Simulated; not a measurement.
Trial structure: CH7FSi2 (intended: SMILES FC[SiH2][SiH3]), every atom displaced at random, sigma 0.10 A.

```xyz
11

F     -1.5785    -1.5243     0.1818
C     -1.5709    -0.1930     0.5956
Si    -0.2103     0.6767    -0.4788
Si     1.6782    -0.1394    -0.2580
H     -1.2015    -0.2049     1.6991
H     -2.6141     0.1761     0.5747
H     -0.3450     2.0006     0.1247
H     -0.6654     0.6782    -2.0052
H      1.7473    -1.6755    -0.8121
H      2.1050    -0.4030     1.3401
H      2.6553     0.6086    -0.9621
```
Charge 0, spin multiplicity 1.

### Question
Does this structure survive relaxation with B3LYP (VWN5)/def2-TZVP, restricted as run, and what comes out?

### Answer
After 10 energy evaluations the energy has fallen by 1.35 eV and the intended bonds are there. The end point (C1): minimum.

Final geometry:
Bond lengths (Å): F1–C2 1.407, C2–Si3 1.908, C2–H5 1.094, C2–H6 1.094, Si3–Si4 2.352, Si3–H7 1.487, Si3–H8 1.484, Si4–H9 1.482, Si4–H10 1.485, Si4–H11 1.484; angles (°): F1–C2–Si3 110.1, F1–C2–H5 107.7, F1–C2–H6 107.6, Si3–C2–H5 111.6, Si3–C2–H6 111.6, H5–C2–H6 108.0, C2–Si3–Si4 111.5, C2–Si3–H7 106.8, C2–Si3–H8 109.2, Si4–Si3–H7 110.4, Si4–Si3–H8 110.5, H7–Si3–H8 108.3, Si3–Si4–H9 111.0, Si3–Si4–H10 110.0, Si3–Si4–H11 109.6, H9–Si4–H10 108.9, H9–Si4–H11 108.8, H10–Si4–H11 108.5.

Another start of this set ends 2.49 eV lower at this level (F[SiH2]C[SiH3]; C1). Bonds are judged by distance (1.2 times the sum of covalent radii, 1.32 for bridging hydrogen, 1.5 where pieces are held stiffly; atoms across a flat four-ring of two O, N, S or halogen bridges, and doubly bridged s-block atoms, are not joined).
